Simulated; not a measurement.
Species: Ti. Configuration: [Ar] 3d2 4s2. All-electron calculation, Dirac Kohn-Sham, PBE, spin-unpolarised, spherical densities, finite nucleus; open shells are shared between the two j in proportion to 2j + 1; Fermi nuclear charge, rms radius 3.5921 fm. Program: a radial shooting solver on a logarithmic mesh with Libxc functionals.

Normalised radial functions P(r) = r R(r) (large component), r in bohr:

r,3s1/2,3p3/2
0.008891,0.1643,0.0085
0.01158,0.2001,0.0140
0.0152,0.2400,0.0231
0.01995,0.2792,0.0377
0.02618,0.3109,0.0606
0.03437,0.3249,0.0954
0.04511,0.3064,0.1461
0.05921,0.2387,0.2159
0.07772,0.1081,0.3045
0.102,-0.0855,0.4035
0.1339,-0.3146,0.4908
0.1744,-0.5080,0.5275
0.2289,-0.5800,0.4657
0.3004,-0.4278,0.2593
0.3943,-0.0282,-0.0934
0.5175,0.5088,-0.5200
0.6793,0.9602,-0.8820
0.8917,1.1107,-1.0321
1.17,0.9202,-0.9182
1.536,0.5591,-0.6326
2.016,0.2447,-0.3341
2.647,0.0737,-0.1312
3.446,0.0149,-0.0378
4.524,0.0016,-0.0067
5.938,0.0001,-0.0007
7.794,0.0000,0.0000
10.23,0.0000,0.0000

3s1/2: eigenvalue -62.623 eV, 2 radial nodes at r = 0.0913, 0.400 bohr, <r> = 1.01 bohr, 90 % of the charge inside 1.51 bohr. 3p3/2: eigenvalue -38.636 eV, 1 radial node at r = 0.370 bohr, <r> = 1.09 bohr, 90 % of the charge inside 1.68 bohr.

Time and hardware: the calculation behind this took 0.09 s on one thread (processor not recorded).
